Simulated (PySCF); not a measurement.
H$_{2}$Al$_{2}$Cl$_{4}$O$_{2}$, singlet, at a GFN2-xTB geometry (such geometries of metal compounds can be far from the true shape).

Here is a job for PySCF.
```python
from pyscf import gto, scf, dft

mol = gto.Mole()
mol.atom = '''
    Al    1.395545    0.132348   -0.005911
    Al   -1.395545   -0.132348    0.005911
    O    -0.113885    1.200086   -0.017353
    H    -0.204294    2.152785   -0.031129
    Cl    2.323161    0.246422    1.795286
    Cl    2.312911    0.193246   -1.814924
    O     0.113885   -1.200086    0.017353
    H     0.204294   -2.152785    0.031129
    Cl   -2.312911   -0.193246    1.814924
    Cl   -2.323161   -0.246422   -1.795286
'''
mol.basis = 'sto-3g'
mol.charge = 0
mol.spin = 0
mol.verbose = 4
mol.build()

mf = dft.RKS(mol)
mf.xc = 'm06l'
mf.kernel()
mf.analyze()
```

Task: What does this run give for the total energy, HOMO energy, dipole moment, nuclear repulsion energy, number of basis functions?

Result: 
* **total energy**: -2449.9018 Eh
* **HOMO energy**: -5.39 eV
* **dipole moment**: 0.00 D
* **nuclear repulsion energy**: 933.4166 Eh
* **number of basis functions**: 66

Task: Roughly what does it cost on one core?

Result: very roughly 13 core-seconds.
